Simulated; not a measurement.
The bismuth ion Bi4+, 79 electrons, occupied as [Xe] 4f14 5d10 6s1. Method: scalar-relativistic Kohn-Sham, SCAN, spin-polarised, spherical densities, finite nucleus; open shells are filled with parallel spins first (spin-orbit coupling, left out, can overturn this in heavy ions); meta-GGA in the generalised Kohn-Sham scheme; Fermi nuclear charge, rms radius 5.5211 fm; computed with a radial shooting solver on a logarithmic mesh with Libxc functionals.

Radial electron density D(r) = 4 pi r^2 rho(r):

| r (bohr) | D(r) (e/bohr) | spin D(r) |
|---|---|---|
| 0.0006036 | 6.259 | 0.000804 |
| 0.0008115 | 9.706 | 0.00124 |
| 0.001082 | 14.69 | 0.00186 |
| 0.001455 | 22.12 | 0.00276 |
| 0.001941 | 32.25 | 0.00396 |
| 0.002609 | 46.17 | 0.00551 |
| 0.003508 | 63.58 | 0.00727 |
| 0.004679 | 82.61 | 0.00881 |
| 0.006291 | 101.2 | 0.00955 |
| 0.008391 | 113.6 | 0.00859 |
| 0.01128 | 116.0 | 0.00542 |
| 0.01517 | 108.9 | 0.00140 |
| 0.02023 | 103.0 | 0.000736 |
| 0.0272 | 113.6 | 0.00798 |
| 0.03628 | 140.8 | 0.0190 |
| 0.04877 | 158.1 | 0.0170 |
| 0.06557 | 140.8 | -0.00401 |
| 0.08746 | 123.6 | -0.00298 |
| 0.1176 | 142.2 | 0.0335 |
| 0.1568 | 140.2 | 0.0194 |
| 0.2108 | 93.84 | 0.00292 |
| 0.2835 | 90.38 | 0.0636 |
| 0.3781 | 97.77 | 0.00153 |
| 0.5083 | 57.94 | 0.0623 |
| 0.678 | 31.13 | 0.186 |
| 0.9115 | 24.89 | -0.0620 |
| 1.226 | 14.93 | 0.158 |
| 1.635 | 5.858 | 0.736 |
| 2.198 | 1.546 | 0.612 |
| 2.931 | 0.2509 | 0.169 |
| 3.941 | 0.01576 | 0.0135 |
| 5.298 | 0.0002660 | 0.000253 |

D(r) has 4 maxima, at r = 0.0103, 0.0488, 0.136, 0.346 bohr, and minima at 0.0202, 0.0868, 0.245 bohr, inside which lie 1.87, 10.96, 30.03 electrons.

Timing: the calculation behind this needed 0.33 s of wall time on one thread (processor not recorded).
